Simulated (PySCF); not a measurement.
Magnetic shielding above rings: a mixed set.

NICS is the negative of the GIAO shielding at a point without a nucleus: at the ring centre (0) and 1 Å above and below it (1); zz is the component along the ring normal. Level: GIAO PBE0/pcSseg-1 (PySCF, non-relativistic, gas phase) on the GFN2-xTB geometries, one conformer each. Atom numbers follow the mapped SMILES.

Problem. Order these rings by mean NICS(1)zz, lowest (most negative) first (ppm).
A. ring C5–C6–C7–C8–C9–C10 in `[CH2:1]=[CH:2]/[CH:3]=[P:4]\[c:5]1[cH:6][cH:7][cH:8][cH:9][c:10]1[CH3:11]`
B. ring C6–C7–C8–C9–C10–C11 in `[CH2:1]=[P@@:2]1([CH3:3])[CH:4]=[CH:5][c:6]2[cH:7][cH:8][cH:9][cH:10][c:11]21`
C. ring C1–S2–N3–N4–C5 in `[cH:1]1[s:2][n:3][n:4][c:5]1[CH:6]1[CH2:7][CH2:8]1`
D. ring S2–C4–C5–C8–C9 in `[O:1]=[S:2]1(=[O:3])[CH:4]=[C:5]([CH2:6][F:7])[CH2:8][CH2:9]1`

Solution. C (-31.9), A (-28.1), B (-26.0), D (-2.8).

| SMILES | ring | NICS(0) | NICS(1) | NICS(1)zz | HOMA | rms pucker (Å) | ring atoms with four or more neighbours |
| --- | --- | --- | --- | --- | --- | --- | --- |
| c1snnc1C1CC1 | 5-membered ring with 2 N and S; formal bonds all aromatic | -12.3 | -13.4 | -31.9 | – | 0.00 | 0 |
| C=C/C=P\c1ccccc1C | 6-membered carbocycle; formal bonds all aromatic | -7.9 | -10.6 | -28.1 | 0.99 | 0.00 | 0 |
| C=[P@@]1(C)C=Cc2ccccc21 | 6-membered carbocycle; formal bonds all aromatic | -7.4 | -10.6 | -26.0 | 0.99 | 0.00 | 0 |
| O=S1(=O)C=C(CF)CC1 | 5-membered ring with S; formal bonds 1 double, 4 single | -3.8 | -3.2 | -2.8 | – | 0.12 | 3 |

NICS(0) gives the same order. The isotropic NICS(1) ties some rings at the printed digit and otherwise keeps the order. HOMA uses Krygowski's 1993 parameters; it is left out where a ring has a four-coordinate atom, a triple bond, no multiple bond or a kind of bond without parameters. NICS(1) and NICS(1)zz are means over the two faces.

Timing: 4 timed runs behind this (PBE0/pcSseg-1 NMR shielding; inputs of 14 to 22 atoms) took 20 s to 3.2 min of wall time each, on one thread of Intel Xeon 6975P-C or Intel Xeon at 2.5 GHz (where recorded). Some hosts were shared, so the times are rough.
